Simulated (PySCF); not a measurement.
These are TPSSh-D3(BJ)/def2-TZVP // PBE0-D3(BJ)/def2-TZVP run with PySCF values and carry that method's errors. Isolated molecules, 0 K electronic values unless said otherwise. Excitations are Tamm–Dancoff values on a coarser integration grid. The basis has no diffuse functions, so Rydberg states are missing or too high.

Reference species (SMILES): `CB([SiH3])[SiH3]` (neutral, multiplicity 1).

| Property | Value |
|---|---|
| LUMO | -2.68 eV |
| S1–T1 gap (TDA) | 0.83 eV |

Changed species: `B([SiH3])(C)C` (1 of 3 CH3 replaced by SiH3; the reference has 2 of 3 CH3 replaced by SiH3).

Give the shifts of the LUMO and S1–T1 gap (TDA).

the LUMO increases by 0.94 eV, to -1.74 eV; the S1–T1 gap (TDA) rises by 0.11 eV, to 0.94 eV.
